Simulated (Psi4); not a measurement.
F6Ga2, singlet, geometry from GFN2-xTB (such geometries of metal compounds can be far from the true shape); Psi4 with B3LYP/STO-3G.

Psi4 was given this input:
```
memory 2 GB

molecule mol {
0 1
Ga    1.493441   -0.012193    0.004877
Ga   -1.493441    0.012193   -0.004877
F     0.009976    1.223662    0.004357
F     2.246525   -0.023817    1.544930
F     2.256656   -0.012949   -1.530225
F    -0.009976   -1.223662   -0.004357
F    -2.256656    0.012949    1.530225
F    -2.246525    0.023817   -1.544930
symmetry c1
}

set {
  basis sto-3g
  reference rks
}

energy('b3lyp')
print_variables()
```

It wrote (shortened):

```
   => Loading Basis Set <=

    Name: STO-3G
    Role: ORBITAL
    Keyword: BASIS

         ---------------------------------------------------------
                                   SCF
               by Justin Turney, Rob Parrish, Andy Simmonett
                          and Daniel G. A. Smith
                              RKS Reference
         ---------------------------------------------------------

  ==> Geometry <==

    Molecular point group: c1
    Full point group: Ci

    Geometry (in Angstrom), charge = 0, multiplicity = 1:

       Center              X                  Y                   Z               Mass
    ------------   -----------------  -----------------  -----------------  -----------------
         GA           1.493441000000    -0.012193000000     0.004877000000    68.925573500000
         GA          -1.493441000000     0.012193000000    -0.004877000000    68.925573500000
         F            0.009976000000     1.223662000000     0.004357000000    18.998403162730
         F            2.246525000000    -0.023817000000     1.544930000000    18.998403162730
         F            2.256656000000    -0.012949000000    -1.530225000000    18.998403162730
         F           -0.009976000000    -1.223662000000    -0.004357000000    18.998403162730
         F           -2.256656000000     0.012949000000     1.530225000000    18.998403162730
         F           -2.246525000000     0.023817000000    -1.544930000000    18.998403162730

  Running in c1 symmetry.

  Rotational constants: A =      0.07126  B =      0.02249  C =      0.01932 [cm^-1]
  Rotational constants: A =   2136.33958  B =    674.13277  C =    579.27217 [MHz]
  Nuclear repulsion = 1161.349762819267198

  Charge       = 0
  Multiplicity = 1
  Electrons    = 116
  Nalpha       = 58
  Nbeta        = 58

  ==> Algorithm <==

  SCF Algorithm Type is DF.
  DIIS enabled.
  MOM disabled.
  Fractional occupation disabled.
  Guess Type is SAD.
  Energy threshold   = 1.00e-06
  Density threshold  = 1.00e-06
  Integral threshold = 1.00e-12

  ==> Primary Basis <==

  Basis Set: STO-3G
    Blend: STO-3G
    Number of shells: 34
    Number of basis functions: 66
    Number of Cartesian functions: 68
    Spherical Harmonics?: true
    Max angular momentum: 2

  ==> DFT Potential <==

   => LibXC <=

    Version 7.1.2
    S. Lehtola, C. Steigemann, M. J. T. Oliveira, and M. A. L. Marques,  SoftwareX 7, 1–5 (2018) (10.1016/j.softx.2017.11.002)

   => Composite Functional: B3LYP <=

    B3LYP Hyb-GGA Exchange-Correlation Functional

    P. J. Stephens, F. J. Devlin, C. F. Chabalowski, and M. J. Frisch,  J. Phys. Chem. 98, 11623 (1994) (10.1021/j100096a001)

    Deriv               =              1
    GGA                 =           TRUE
    Meta                =          FALSE

    Exchange Hybrid     =           TRUE
    MP2 Hybrid          =          FALSE

   => Exchange Functionals <=

    0.0800   Slater exchange
    0.7200         Becke 88

   => Exact (HF) Exchange <=

    0.2000               HF

   => Correlation Functionals <=

    0.1900   Vosko, Wilk & Nusair (VWN5_RPA)
    0.8100   Lee, Yang & Parr

   => LibXC Density Thresholds  <==

    XC_HYB_GGA_XC_B3LYP:  1.00E-15

   => Molecular Quadrature <=

    Radial Scheme          =       TREUTLER
    Pruning Scheme         =           NONE
    Nuclear Scheme         =       TREUTLER

    Blocking Scheme        =         OCTREE
    BS radius alpha        =              1
    Pruning alpha          =              1
    Radial Points          =             75
    Spherical Points       =            302
    Total Points           =         169526
    Total Blocks           =           1320
    Max Points             =            256
    Max Functions          =             56
    Weights Tolerance      =       1.00E-15

   => Loading Basis Set <=

    Name: (STO-3G AUX)
    Role: JKFIT
    Keyword: DF_BASIS_SCF

  ==> Integral Setup <==

[...]
    Algorithm:                 Core
    Schwarz Cutoff:           1E-12
    Mask sparsity (%):      13.8659
    Fitting Condition:        1E-10

   => Auxiliary Basis Set <=

  Basis Set: (STO-3G AUX)
    Blend: DEF2-UNIVERSAL-JKFIT
    Number of shells: 270
    Number of basis functions: 994
    Number of Cartesian functions: 1300
    Spherical Harmonics?: true
    Max angular momentum: 5

  Minimum eigenvalue in the overlap matrix is 3.7769769213E-01.
  Reciprocal condition number of the overlap matrix is 1.9162394628E-01.
    Using symmetric orthogonalization.

  ==> Pre-Iterations <==

  SCF Guess: Superposition of Atomic Densities via on-the-fly atomic UHF (no occupation information).

   -------------------------
    Irrep   Nso     Nmo
   -------------------------
     A         66      66
   -------------------------
    Total      66      66
   -------------------------

  ==> Iterations <==

                           Total Energy        Delta E     RMS |[F,P]|

   @DF-RKS iter SAD: -4390.76140575434965   -4.39076e+03   0.00000e+00
   @DF-RKS iter   1: -4393.78514823792011   -3.02374e+00   1.64129e-02 ADIIS/DIIS
   @DF-RKS iter   2: -4348.84475977089096    4.49404e+01   5.72023e-02 ADIIS/DIIS
   @DF-RKS iter   3: -4394.68795160429636   -4.58432e+01   7.43503e-03 ADIIS/DIIS
   @DF-RKS iter   4: -4394.82762077260577   -1.39669e-01   4.68255e-03 ADIIS/DIIS
   @DF-RKS iter   5: -4394.67399640547046    1.53624e-01   8.79396e-03 ADIIS/DIIS
   @DF-RKS iter   6: -4394.88989535866949   -2.15899e-01   1.65494e-03 ADIIS/DIIS
   @DF-RKS iter   7: -4394.89814187052252   -8.24651e-03   4.75418e-04 ADIIS/DIIS
   @DF-RKS iter   8: -4394.89900039168970   -8.58521e-04   1.21980e-04 ADIIS/DIIS
   @DF-RKS iter   9: -4394.89905595765322   -5.55660e-05   1.99415e-05 DIIS
   @DF-RKS iter  10: -4394.89905683463621   -8.76983e-07   1.34820e-05 DIIS
   @DF-RKS iter  11: -4394.89905747393004   -6.39294e-07   2.61318e-07 DIIS
  Energy and wave function converged.

  ==> Post-Iterations <==

   Electrons on quadrature grid:
      Ntotal   =  116.0002817037 ; deviation = 2.817e-04

    Orbital Energies [Eh]
    ---------------------

    Doubly Occupied:

[...]
      58A     -0.068309

    Virtual:

[...]
    Final Occupation by Irrep:
              A
    DOCC [    58 ]
    NA   [    58 ]
    NB   [    58 ]

  @DF-RKS Final Energy: -4394.89905747393004

   => Energetics <=

    Nuclear Repulsion Energy =           1161.3497628192671982
    One-Electron Energy =               -8475.1229325580425211
    Two-Electron Energy =                3091.3752682969784473
    DFT Exchange-Correlation Energy =    -172.5011560321337356
    Empirical Dispersion Energy =           0.0000000000000000
    VV10 Nonlocal Energy =                  0.0000000000000000
    Total Energy =                      -4394.8990574739300428

Computation Completed

Properties will be evaluated at   0.000000,   0.000000,   0.000000 [a0]

Properties computed using the SCF density matrix

 Multipole Moments:

 ------------------------------------------------------------------------------------
     Multipole            Electronic (a.u.)      Nuclear  (a.u.)        Total (a.u.)
 ------------------------------------------------------------------------------------

 L = 1.  Multiply by 2.5417464519 to convert [e a0] to [Debye]
 Dipole X            :         -0.0000007            0.0000000           -0.0000007
 Dipole Y            :          0.0000000           -0.0000000            0.0000000
 Dipole Z            :         -0.0000000            0.0000000           -0.0000000
 Magnitude           :                                                    0.0000007

 ------------------------------------------------------------------------------------

  Variable Map:
  ----------------------------------------------------------------------------
[...]
  Array Variable Map:
  ----------------------------------------------------------------------------
[...]
[...]
```
